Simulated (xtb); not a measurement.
Species: adamantane-like cage (HSn)3(vinylSn)S6 (charge 0, multiplicity 1).

These are GFN2-xTB run with xtb 6.7.1 values and carry that method's errors.

```
xtb start.xyz --ohess tight --gfn 2 --chrg 0 --uhf 0 --iterations 400

# start.xyz
18

Sn     0.819900     0.673200     0.599700
Sn     0.779200    -2.109400    -2.184900
Sn    -1.958100     0.616400    -2.201800
Sn    -1.963700    -2.109700     0.537400
S      2.250000    -0.738100    -0.820500
S     -0.613500     2.089200    -0.819200
S     -0.614900    -0.739700     2.020400
S     -3.443900    -0.746800    -0.833700
S     -0.583000    -3.590500    -0.812500
S     -0.580100    -0.742100    -3.671100
H      1.774000    -3.108000    -3.171500
H     -2.953500     1.595700    -3.206900
H     -2.963400    -3.111900     1.518800
C      2.118200     1.932500     1.833100
C      1.713600     2.512700     2.937200
H      3.117500     2.023700     1.440000
H      0.713200     2.418500     3.325300
H      2.388500     3.134300     3.510300
```

Output:

```
[...]
    17   1 H        0.926     0.088     1.897     2.154
    18   1 H        0.926     0.091     1.865     2.135

 Mol. C6AA /au·bohr⁶  :      27232.000314
 Mol. C8AA /au·bohr⁸  :    1973323.487228
 Mol. α(0) /au        :        286.585428

Wiberg/Mayer (AO) data.
largest (>0.10) Wiberg bond orders for each atom

 ---------------------------------------------------------------------------
     #   Z sym  total        # sym  WBO       # sym  WBO       # sym  WBO
 ---------------------------------------------------------------------------
     1  50 Sn   2.729 --     5 S    0.711     6 S    0.710     7 S    0.709
                            14 C    0.574
     2  50 Sn   2.733 --     5 S    0.723     9 S    0.711    10 S    0.704
                            11 H    0.618
     3  50 Sn   2.733 --     6 S    0.723    10 S    0.709     8 S    0.707
                            12 H    0.618
     4  50 Sn   2.732 --     7 S    0.733     8 S    0.706     9 S    0.702
                            13 H    0.619
     5  16 S    2.184 --     2 Sn   0.723     1 Sn   0.711    10 S    0.144
                             9 S    0.143    14 C    0.119     6 S    0.116
                            11 H    0.112     7 S    0.110
     6  16 S    2.183 --     3 Sn   0.723     1 Sn   0.710    10 S    0.144
                             8 S    0.143    14 C    0.119     5 S    0.116
                            12 H    0.112     7 S    0.110
     7  16 S    2.197 --     4 Sn   0.733     1 Sn   0.709     8 S    0.144
                             9 S    0.143    14 C    0.121    13 H    0.112
                             6 S    0.110     5 S    0.110
     8  16 S    2.191 --     3 Sn   0.707     4 Sn   0.706     7 S    0.144
                             6 S    0.143     9 S    0.141    10 S    0.140
                            13 H    0.109    12 H    0.109
     9  16 S    2.190 --     2 Sn   0.711     4 Sn   0.702     5 S    0.143
                             7 S    0.143     8 S    0.141    10 S    0.140
                            13 H    0.110    11 H    0.109
    10  16 S    2.191 --     3 Sn   0.709     2 Sn   0.704     6 S    0.144
                             5 S    0.144     9 S    0.140     8 S    0.140
                            11 H    0.110    12 H    0.109
    11   1 H    0.949 --     2 Sn   0.618     5 S    0.112    10 S    0.110
                             9 S    0.109
    12   1 H    0.949 --     3 Sn   0.618     6 S    0.112     8 S    0.109
                            10 S    0.109
    13   1 H    0.949 --     4 Sn   0.619     7 S    0.112     9 S    0.110
                             8 S    0.109
    14   6 C    3.916 --    15 C    2.024    16 H    0.953     1 Sn   0.574
                             7 S    0.121     5 S    0.119     6 S    0.119
    15   6 C    3.977 --    14 C    2.024    17 H    0.960    18 H    0.935
    16   1 H    0.992 --    14 C    0.953
    17   1 H    0.991 --    15 C    0.960
    18   1 H    0.961 --    15 C    0.935
 ---------------------------------------------------------------------------

Topologies differ in total number of bonds
Writing topology from bond orders to xtbtopo.mol

molecular dipole:
                 x           y           z       tot (Debye)
 q only:        0.643       0.809       0.915
   full:        0.771       0.933       0.952       3.914
molecular quadrupole (traceless):
                xx          xy          yy          xz          yz          zz
 q only:       -1.975       4.525      -0.382       4.257       5.945       2.357
  q+dip:       -1.995       6.516      -0.543       4.503       6.838       2.538
   full:       -1.748       6.632       0.062       5.368       7.295       1.686

           -------------------------------------------------
          |                Geometry Summary                 |
           -------------------------------------------------

      molecular mass/u    :      697.2982911
   center of mass at/Å    :       -0.4839424      -0.6090641      -0.6975573
  moments of inertia/u·Å² :        0.2873797E+04   0.3557747E+04   0.3569925E+04
rotational constants/cm⁻¹ :        0.5865979E-02   0.4738289E-02   0.4722125E-02

 * 16 selected distances

     #   Z          #   Z                                           value/Å
     2  50 Sn       5  16 S                                       2.4265315
     3  50 Sn       6  16 S                                       2.4269683
     4  50 Sn       7  16 S                                       2.4229731
     3  50 Sn       8  16 S                                       2.4367286
     4  50 Sn       8  16 S                                       2.4354345
     2  50 Sn       9  16 S                                       2.4344265
     4  50 Sn       9  16 S                                       2.4371378
     2  50 Sn      10  16 S                                       2.4377517 (max)
     3  50 Sn      10  16 S                                       2.4356643
     2  50 Sn      11   1 H                                       1.7206263
     3  50 Sn      12   1 H                                       1.7203610
     4  50 Sn      13   1 H                                       1.7201269
    14   6 C       15   6 C                                       1.3111428
    14   6 C       16   1 H                                       1.0772383 (min)
    15   6 C       17   1 H                                       1.0780408
    15   6 C       18   1 H                                       1.0811050

 * 4 distinct bonds (by element types)

   Z      Z             #   av. dist./Å        max./Å        min./Å
   1 H    6 C           3     1.0787947     1.0811050     1.0772383
   6 C    6 C           1     1.3111428     1.3111428     1.3111428
   1 H   50 Sn          3     1.7203714     1.7206263     1.7201269
  16 S   50 Sn          9     2.4326240     2.4377517     2.4229731

           -------------------------------------------------
          |               Frequency Printout                |
           -------------------------------------------------
 projected vibrational frequencies (cm⁻¹)
eigval :       -0.00    -0.00     0.00     0.00     0.00     0.00
eigval :       25.56    47.70    60.89    68.82    69.43    72.83
eigval :       73.37    76.48    85.47    88.90    89.52   122.75
eigval :      123.44   123.93   126.59   235.80   237.99   239.93
eigval :      246.45   256.03   261.10   261.65   263.35   282.89
eigval :      291.63   311.88   313.00   318.87   393.64   413.89
eigval :      418.91   446.63   456.00   459.03   467.44   469.52
eigval :      867.29   928.90   980.59  1137.08  1361.45  1460.28
eigval :     1465.83  1467.29  1648.14  3039.38  3064.16  3087.36
 reduced masses (amu)
   1: 76.56   2: 87.72   3: 88.01   4: 88.29   5: 88.25   6: 71.71   7: 18.94   8: 23.79
   9: 21.00  10: 90.25  11: 86.58  12: 46.95  13: 44.14  14: 43.31  15: 83.42  16: 94.73
  17: 95.08  18: 58.50  19: 52.19  20: 51.74  21:102.55  22: 28.79  23: 47.76  24: 44.78
  25: 50.36  26: 38.67  27: 33.73  28: 40.43  29: 40.61  30: 51.47  31: 46.80  32: 48.32
  33: 48.75  34: 46.85  35:  4.19  36:  5.44  37:  8.69  38: 21.29  39:  8.61  40:  7.39
  41:  9.11  42:  8.80  43:  3.46  44:  2.45  45:  2.15  46:  3.92  47:  1.84  48:  2.26
  49:  2.21  50:  2.21  51: 11.29  52:  1.62  53:  1.91  54:  1.99
 IR intensities (km·mol⁻¹)
   1:  0.08   2:  0.03   3:  0.04   4:  0.09   5:  0.01   6:  0.16   7:  0.36   8:  0.08
   9:  0.04  10:  0.06  11:  0.06  12:  0.04  13:  0.04  14:  0.02  15: 10.20  16:  9.49
  17:  9.55  18:  3.17  19:  5.69  20:  5.97  21:  1.67  22:  5.53  23:  0.44  24:  3.36
  25:  0.01  26:  7.54  27:  0.51  28:  2.05  29:  3.00  30:  1.72  31:  1.23  32: 48.07
  33: 50.48  34: 62.80  35:  0.82  36: 58.88  37:101.23  38: 63.41  39:420.89  40:192.00
Molecule has no symmetry elements
It seems to be the C1 point group
  41:108.87  42: 46.24  43:  3.88  44:  3.34  45: 37.35  46:202.25  47: 13.19  48:133.70
  49:420.01  50:414.43  51: 73.64  52:  3.09  53:  2.87  54: 22.01
 Raman intensities (Ä⁴*amu⁻¹)
   1:  0.00   2:  0.00   3:  0.00   4:  0.00   5:  0.00   6:  0.00   7:  0.00   8:  0.00
   9:  0.00  10:  0.00  11:  0.00  12:  0.00  13:  0.00  14:  0.00  15:  0.00  16:  0.00
  17:  0.00  18:  0.00  19:  0.00  20:  0.00  21:  0.00  22:  0.00  23:  0.00  24:  0.00
  25:  0.00  26:  0.00  27:  0.00  28:  0.00  29:  0.00  30:  0.00  31:  0.00  32:  0.00
  33:  0.00  34:  0.00  35:  0.00  36:  0.00  37:  0.00  38:  0.00  39:  0.00  40:  0.00
  41:  0.00  42:  0.00  43:  0.00  44:  0.00  45:  0.00  46:  0.00  47:  0.00  48:  0.00
  49:  0.00  50:  0.00  51:  0.00  52:  0.00  53:  0.00  54:  0.00
 output can be read by thermo (or use thermo option).
 writing <g98.out> molden fake output.
 recommended (thermochemical) frequency scaling factor: 1.0
           -------------------------------------------------
          |             Thermodynamic Functions             |
           -------------------------------------------------

c1  symmetry found (for desy threshold:  0.10E+00) used in thermo

          ...................................................
          :                      SETUP                      :
          :.................................................:
          :  # frequencies                          48      :
          :  # imaginary freq.                       0      :
          :  linear?                             false      :
          :  only rotor calc.                    false      :
          :  symmetry                               c1      :
          :  rotational number                       1      :
          :  scaling factor                  1.0000000      :
          :  rotor cutoff                   50.0000000 cm⁻¹ :
          :  imag. cutoff                  -20.0000000 cm⁻¹ :
          :.................................................:

    mode    ω/cm⁻¹     T·S(HO)/kcal·mol⁻¹    T·S(FR)/kcal·mol⁻¹   T·S(vib)
   ------------------------------------------------------------------------
       1     25.56    -1.83268 (  6.40%)    -1.25521 ( 93.60%)    -1.29215
       2     47.70    -1.46406 ( 45.31%)    -1.07046 ( 54.69%)    -1.24879
       3     60.89    -1.32027 ( 68.74%)    -0.99817 ( 31.26%)    -1.21958
       4     68.82    -1.24831 ( 78.21%)    -0.96189 ( 21.79%)    -1.18589
       5     69.43    -1.24314 ( 78.80%)    -0.95928 ( 21.20%)    -1.18297
       6     72.83    -1.21503 ( 81.83%)    -0.94509 ( 18.17%)    -1.16598
       7     73.37    -1.21072 ( 82.26%)    -0.94292 ( 17.74%)    -1.16321
       8     76.48    -1.18638 ( 84.56%)    -0.93061 ( 15.44%)    -1.14688
       9     85.47    -1.12142 ( 89.51%)    -0.89772 ( 10.49%)    -1.09797
      10     88.90    -1.09844 ( 90.90%)    -0.88606 (  9.10%)    -1.07912
      11     89.52    -1.09435 ( 91.13%)    -0.88398 (  8.87%)    -1.07570
      12    122.75    -0.91131 ( 97.32%)    -0.79047 (  2.68%)    -0.90807
      13    123.44    -0.90808 ( 97.38%)    -0.78880 (  2.62%)    -0.90495
      14    123.93    -0.90582 ( 97.42%)    -0.78764 (  2.58%)    -0.90277
      15    126.59    -0.89362 ( 97.62%)    -0.78135 (  2.38%)    -0.89095
      16    235.80    -0.54691 ( 99.80%)    -0.59708 (  0.20%)    -0.54701
      17    237.99    -0.54200 ( 99.81%)    -0.59435 (  0.19%)    -0.54210
      18    239.93    -0.53768 ( 99.81%)    -0.59194 (  0.19%)    -0.53779
      19    246.45    -0.52350 ( 99.83%)    -0.58400 (  0.17%)    -0.52360
      20    256.03    -0.50349 ( 99.85%)    -0.57270 (  0.15%)    -0.50359
      21    261.10    -0.49325 ( 99.87%)    -0.56689 (  0.13%)    -0.49335
      22    261.65    -0.49217 ( 99.87%)    -0.56627 (  0.13%)    -0.49226
      23    263.35    -0.48880 ( 99.87%)    -0.56435 (  0.13%)    -0.48889
      24    282.89    -0.45204 ( 99.90%)    -0.54315 (  0.10%)    -0.45213
      25    291.63    -0.43664 ( 99.91%)    -0.53413 (  0.09%)    -0.43672
   ------------------------------------------------------------------------

   temp. (K)  partition function   enthalpy   heat capacity  entropy
                                   cal/mol     cal/K/mol   cal/K/mol   J/K/mol
 298.15  VIB  0.825E+10            12467.177     61.842     83.209
         ROT  0.146E+08              888.752      2.981     35.763
         INT  0.120E+18            13355.930     64.822    118.972
         TR   0.178E+29             1481.254      4.968     45.486
         TOT                       14837.1837    69.7906   164.4583   688.0933

       T/K    H(0)-H(T)+PV         H(T)/Eh          T*S/Eh         G(T)/Eh
   ------------------------------------------------------------------------
    298.15    0.236446E-01    0.892764E-01    0.781394E-01    0.111370E-01
   ------------------------------------------------------------------------

         :::::::::::::::::::::::::::::::::::::::::::::::::::::
         ::                  THERMODYNAMIC                  ::
         :::::::::::::::::::::::::::::::::::::::::::::::::::::
         :: total free energy         -35.484933775000 Eh   ::
         ::.................................................::
         :: total energy              -35.496070751641 Eh   ::
         :: zero point energy           0.065631841047 Eh   ::
         :: G(RRHO) w/o ZPVE           -0.054494864407 Eh   ::
         :: G(RRHO) contrib.            0.011136976640 Eh   ::
         :::::::::::::::::::::::::::::::::::::::::::::::::::::

optimized geometry written to: xtbopt.xyz

           -------------------------------------------------
          | TOTAL ENERGY              -35.496070751641 Eh   |
          | TOTAL ENTHALPY            -35.406794353338 Eh   |
          | TOTAL FREE ENERGY         -35.484933775000 Eh   |
          | GRADIENT NORM               0.000850063176 Eh/α |
          | HOMO-LUMO GAP               1.823740879135 eV   |
           -------------------------------------------------

------------------------------------------------------------------------
```

Cost: about 12 core-seconds (a rough figure).
